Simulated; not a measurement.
Gas-phase electronic energies from the program, PBE0-D4/def2-TZVP geometries. CCSD(T)/CBS adds triple-zeta CCSD(T) − MP2 to the extrapolated MP2 energy (def2 sets, frozen cores). Functionals use def2-TZVPP. B3LYP here is the variant with VWN-RPA as its local correlation; programs differ in this. def2 core potentials past Kr. For Sn outer-core shells are correlated without core-valence functions, which leaves a few kJ/mol of doubt a bond. Each species was taken in one conformer, which may not be the lowest.

Reaction (cleavage of the B–Sn bond): `[BH2][SnH]([CH3])[SiH3]` + `CBS` → `BSBC` + `[CH3][SnH2][SiH3]`

`[BH2][SnH]([CH3])[SiH3]`:

```xyz
13

B    -0.185    1.465   -1.836
Sn    0.160   -0.351   -0.577
C    -1.650   -1.255    0.156
Si    1.550    0.381    1.466
H    -1.144    2.157   -1.662
H     0.611    1.802   -2.660
H     1.068   -1.555   -1.396
H    -1.409   -2.079    0.827
H    -2.239   -0.514    0.698
H    -2.239   -1.637   -0.677
H     1.825   -0.786    2.347
H     0.803    1.395    2.260
H     2.849    0.978    1.054
```

`CBS`:

Z-matrix (Å, degrees):
```
C
B 1 1.558
H 1 1.096 2 109.5
H 1 1.096 2 109.6 3 115.0
H 1 1.092 2 115.2 3 -122.5
S 2 1.782 1 119.7 3 122.5
H 2 1.195 1 121.8 3 -57.5
H 6 1.343 2 98.9 1 -180.0
```

`BSBC`:

```xyz
10

B     1.999   -0.594   -1.243
S     0.242   -0.270   -1.331
B    -0.212    0.111    0.385
C    -1.680    0.452    0.756
H     2.572   -0.526   -0.201
H     2.553   -0.876   -2.261
H     0.658    0.085    1.203
H    -2.035   -0.269    1.504
H    -2.384    0.466   -0.077
H    -1.713    1.423    1.265
```

`[CH3][SnH2][SiH3]`:

Z-matrix (Å, degrees):
```
C
Sn 1 2.145
H 1 1.090 2 109.9
H 1 1.090 2 109.8 3 -120.0
H 1 1.090 2 109.9 3 120.0
Si 2 2.564 1 110.9 3 -60.2
H 2 1.713 1 109.0 3 178.4
H 2 1.713 1 109.0 3 61.2
H 6 1.487 2 111.1 1 179.8
H 6 1.488 2 110.2 1 59.5
H 6 1.488 2 110.2 1 -59.9
```

(1) Is it downhill or uphill in electronic energy at CCSD(T)/CBS, and by how much? (Best estimate.)

(2) What do these levels give: B3LYP-D4, ωB97X-V, r2SCAN, HF/def2-TZVPP, CCSD/def2-TZVPP, HF/def2-QZVPP? (Best estimate.)

Largest T1 diagnostic among the species: 0.013.

## Answers

(1) Computed: Downhill: ΔE = -80.4 kJ/mol.

(2) The program gave: B3LYP-D4 -83.5, ωB97X-V -84.6, r2SCAN -85.5, HF/def2-TZVPP -86.5, CCSD/def2-TZVPP -80.0, HF/def2-QZVPP -86.8 kJ/mol.

Wall times of runs on species here (8 to 13 atoms): PBE0-D4/def2-TZVPP single point (4 runs), 1.6 to 3.3 s each; B3LYP-D4/def2-TZVPP single point (4 runs), 2.6 to 5 s each; wB97X-V/def2-TZVPP single point (4 runs), 4.2 to 8 s each; MP2/def2-QZVPP single point (4 runs), 12 to 24 s each; PBE0-D4/def2-TZVP vibrational analysis (3 runs), 62 s to 2 min each; CCSD(T)/def2-TZVPP single point (4 runs), 24 s to 2.7 min each. They ran on 2 to 4 threads of Intel Xeon Platinum 8559C or Intel Xeon Platinum 8581C (where recorded). Some hosts were shared, so the times are rough. The program was a development build.
